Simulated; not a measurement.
Ta3+, 70 electrons, occupied as [Xe] 4f14 5d(up 1, down 1) (spins set by hand, not the high-spin state). All-electron calculation, scalar-relativistic Kohn-Sham, SCAN, spin-polarised, spherical densities, finite nucleus; meta-GGA in the generalised Kohn-Sham scheme; Fermi nuclear charge, rms radius 5.3507 fm. Program: a radial shooting solver on a logarithmic mesh with Libxc functionals.

X-ray form factor f0, the Fourier transform of the density (f0(0) = 70):

sin(theta)/lambda (1/angstrom)  f0 (electrons)
0.05                                    69.368
0.1                                     67.583
0.15                                    64.924
0.2                                     61.730
0.25                                    58.302
0.3                                     54.861
0.4                                     48.431
0.5                                     42.880
0.6                                     38.168
0.8                                     30.633
1                                       25.014
1.25                                    20.197
1.5                                     17.191
2                                       13.617

Timing: the calculation behind this took 5.4 s of wall time on one thread (processor not recorded).
